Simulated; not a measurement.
Problem. The mean radii <r> (bohr) of the occupied orbitals of an atom or ion are listed with their occupations. Calculated with a radial shooting solver on a logarithmic mesh with Libxc functionals: Dirac Kohn-Sham, exchange-only PBE, spin-unpolarised, spherical densities, finite nucleus; Fermi nuclear charge, rms radius of each element as measured or else 0.836 A^(1/3) + 0.57 fm.

orbital  occ.      <r>
1s1/2       2  0.01385
2s1/2       2  0.05608
2p1/2       2  0.04525
2p3/2       1  0.05474

Name the element and its charge. Open shells, if any, fill j = l - 1/2 first.

Solution. Z = 91, protactinium, charge +84: Pa84+ in [He] 2s2 2p3. The 1s radius gives Z: for a bare nucleus <r> = (2 gamma + 1)/(2Z) with gamma = sqrt(1 - (Z/c)^2), 0.01371 bohr for Z = 91, and screening makes it slightly larger (0.01385 here). The occupations add up to 7, and the charge is Z minus that.

The calculation behind this took 0.03 s on one thread (processor not recorded).
